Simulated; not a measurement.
Mt, configuration [Rn] 5f14 6d7 7s2 (a chosen configuration; the ground configuration is not known). Calculated with a radial shooting solver on a logarithmic mesh with Libxc functionals: Dirac Kohn-Sham, AM05, spin-unpolarised, spherical densities, point nucleus; open shells fill j = l - 1/2 first.

X-ray form factor f0, the Fourier transform of the density (f0(0) = 109):

sin(theta)/lambda (1/angstrom),f0 (electrons)
0.05,107.550
0.1,103.754
0.15,98.745
0.2,93.433
0.25,88.267
0.3,83.395
0.4,74.604
0.5,67.025
0.6,60.569
0.8,50.506
1,43.266
1.25,36.708
1.5,31.695
2,23.868

Timing: the calculation behind this took 0.35 s of wall time on one thread (processor not recorded).
